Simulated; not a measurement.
Polarisabilities and homonuclear dispersion coefficients (atomic units). Level of theory: scalar-relativistic Kohn-Sham, LB94 model potential, spin-polarised, spherical densities, finite nucleus; open shells are filled with parallel spins first (spin-orbit coupling, left out, can overturn this in heavy ions); Fermi nuclear charge, rms radius of each element as measured or else 0.836 A^(1/3) + 0.57 fm (a radial shooting solver on a logarithmic mesh with Libxc functionals). Response by self-consistent Sternheimer equations with the Hartree and adiabatic LDA kernel, the relativistic mass of each level held fixed and spin-orbit coupling left out. For heavy and open-shell atoms this level of theory can miss by tens of per cent. "Uncoupled" leaves out the induced potential. Quadrupole and octupole values are given only where no p, d or f shell is open.

| species | configuration | alpha1 (bohr^3) | alpha1, uncoupled | alpha2 (bohr^5) | alpha3 (bohr^7) | C6 | C8 | recommended alpha1 |
|---|---|---|---|---|---|---|---|---|
| Fr | [Rn] 7s1 | 190.0 | 237.7 | 5777 | 139200 | 2651 | 368000 | 317.8 +/- 2.4 |
| Fr+ | [Rn] | 19.90 | 33.94 | 118.2 | 1447 | 203.5 | 6357 | - |
| Fr2+ | [Hg] 6p5 | 14.35 | 23.94 | - | - | 125.2 | - | - |
| Fr3+ | [Hg] 6p4 | 10.70 | 17.62 | - | - | 80.25 | - | - |
| Fr4+ | [Hg] 6p3 | 8.215 | 13.46 | - | - | 53.38 | - | - |
| Fr5+ | [Hg] 6p2 | 6.205 | 10.36 | - | - | 34.77 | - | - |
| Fr6+ | [Hg] 6p1 | 4.712 | 8.106 | - | - | 22.85 | - | - |

Recommended values: Schwerdtfeger and Nagle, table of static dipole polarisabilities (2023 update), measured or computed.

Timing: 7 timed runs behind this needed 3.4 to 10 s of wall time each (median 4.3 s), on one thread (processor not recorded).
